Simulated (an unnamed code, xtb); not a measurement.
PBE against B3LYP (VWN5) for bis(trimethylsilyl) telluride, multiplicity 1. Each level is taken at its own relaxed geometries (xtb for GFN2-xTB; the unnamed code for the rest; where no basis is named, def2-SVP with def2 ECPs; DFT functionals carry a dispersion term only where D3 is named).

The structure compared is the lowest at B3LYP (VWN5) among those that both levels reach and that pass the checks made (modes over 15 cm⁻¹, clear bonding, no singlet with degenerate open orbitals and, where defined, T1 under 0.022 for singlets or 0.03 for open shells and <S²> within 0.1 of the pure value). Its geometry at B3LYP (VWN5):

```xyz
27

C     -0.7404    -0.3723     2.2639
Si     0.3631    -1.5192     1.2396
C      0.0866    -3.3139     1.7693
C      2.1796    -1.0572     1.4962
Te    -0.2470    -1.4666    -1.2407
Si    -0.4421     1.0497    -1.6368
C     -0.4342     1.2468    -3.5181
C      1.0139     1.9988    -0.8877
C     -2.0687     1.7170    -0.9383
H     -0.5055    -0.4910     3.3367
H     -0.5856     0.6872     2.0045
H     -1.8063    -0.6082     2.1177
H      0.7035    -4.0085     1.1761
H     -0.9681    -3.6099     1.6520
H      0.3622    -3.4397     2.8312
H      2.3873    -0.0245     1.1749
H      2.4469    -1.1428     2.5646
H      2.8395    -1.7271     0.9220
H     -1.2619     0.6884    -3.9850
H      0.5101     0.8861    -3.9563
H     -0.5517     2.3117    -3.7854
H      1.9759     1.6165    -1.2640
H      0.9391     3.0674    -1.1569
H      1.0261     1.9326     0.2121
H     -2.9301     1.1892    -1.3778
H     -2.1693     2.7927    -1.1690
H     -2.1230     1.5968     0.1551
```
Charge 0, spin multiplicity 1.

```csv
quantity,GFN2-xTB,PBE,B3LYP (VWN5),PBE − B3LYP (VWN5)
mean C–H bond (Å),1.086,1.109,1.103,+0.007
mean C–Si bond (Å),1.905,1.896,1.892,+0.004
mean Si–Te bond (Å),2.521,2.549,2.555,-0.006
highest mode (cm⁻¹),3050,3085,3129,-44
harmonic zero-point energy (kcal/mol),139.96,136.04,139.33,-3.29
```

The ab initio and DFT runs are restricted. B3LYP (VWN5) started from a stationary point reached with GFN2-xTB; PBE started from a stationary point reached with GFN2-xTB. Only some starts were tried; other isomers or loose complexes may lie lower. Modes are matched by rank, not by symmetry. 

B3LYP (VWN5) is itself an approximate functional, so these are differences between two approximations. Differences are taken before rounding.
Bonds are judged by distance (1.2 times the sum of covalent radii, 1.32 for bridging hydrogen, 1.5 where pieces are held stiffly; atoms across a flat four-ring of two O, N, S or halogen bridges, and doubly bridged s-block atoms, are not joined).
